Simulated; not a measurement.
Gas-phase electronic energies from the program, PBE0-D4/def2-TZVP geometries. CCSD(T)/CBS is the MP2 limit (def2-TZVPP, def2-QZVPP) plus CCSD(T) − MP2 in def2-TZVPP, frozen cores. def2 core potentials past Kr. For Se, Te outer-core shells are correlated without core-valence functions, which leaves a few kJ/mol of doubt a bond. Scalar relativity is left out up to krypton. Each species was taken in one conformer, which may not be the lowest.

`C[SiH](N)[TeH]` + `C=[Se]` → `[Se]=C[TeH]` + `C[SiH2]N`  (formal exchange of groups at a Te–Si bond)

`C[SiH](N)[TeH]`:

Cartesian coordinates in Å:
```
C 1.221 -0.898 -0.200
Si -0.374 -0.009 0.164
N -0.919 0.708 -1.294
Te -0.122 1.896 1.773
H 1.969 -0.209 -0.596
H 1.060 -1.698 -0.930
H 1.619 -1.348 0.712
H -1.320 -0.952 0.828
H -1.742 1.287 -1.314
H -0.750 0.260 -2.180
H -0.643 0.961 3.038
```

`C=[Se]`:

```xyz
4

C    -0.105    0.100    0.034
Se    1.119   -1.073   -0.361
H     0.100    0.944    0.689
H    -1.115    0.029   -0.362
```

`[Se]=C[TeH]`:

Z-matrix (Å, degrees):
```
C
Se 1 1.756
Te 1 2.061 2 124.9
H 1 1.088 2 121.3 3 180.0
H 3 1.663 1 94.5 2 180.0
```

`C[SiH2]N`:

Cartesian coordinates in Å:
```
C -0.689 0.076 -1.215
Si 0.222 0.556 0.347
N 0.741 -0.736 1.357
H -0.974 0.967 -1.783
H -1.601 -0.481 -0.984
H -0.066 -0.549 -1.860
H -0.675 1.415 1.168
H 1.441 1.321 -0.037
H 0.079 -1.253 1.913
H 1.522 -1.314 1.093
```

```csv
species,CCSD(T)/CBS(def2) energy (Eh)
`C[SiH](N)[TeH]`,-653.83755
`C=[Se]`,-2439.91603
`[Se]=C[TeH]`,-2707.64235
`C[SiH2]N`,-386.08232
```

Question: Work out ΔE.

Answer: ΔE = (-2707.64235) + (-386.08232) − (-653.83755) − (-2439.91603) = 0.02891 Eh = +0.79 eV.

Largest T1 diagnostic among the species: 0.015.

In def2-TZVPP, CCSD(T) changes the Hartree–Fock value by −0.13 eV (the triples alone add −0.04 eV) and MP2 changes it by −0.17 eV. From PBE to PBE0 (25 % exact exchange), in def2-TZVPP and without D4, ΔE moves by +0.13 eV.

Wall times of runs on species here (4 to 11 atoms): PBE0-D4/def2-TZVPP single point (4 runs), 0.55 to 2.5 s each on 2 to 4 threads; MP2/def2-QZVPP single point (3 runs), 17 to 18 s each on 2 to 4 threads; PBE0-D4/def2-TZVP relaxation (4 runs), 2.4 to 36 s each on 2 to 4 threads; CCSD(T)/def2-QZVPP single point, 33 s on 4 threads; CCSD(T)/def2-TZVPP single point (4 runs), 3 s to 2.7 min each on 2 to 4 threads; PBE0-D4/def2-TZVP vibrational analysis (3 runs), 11 to 96 s each on 2 to 4 threads. They ran on Arm Neoverse V1 or Arm Neoverse V2 (where recorded). Some hosts were shared with other jobs. The program was a development build.
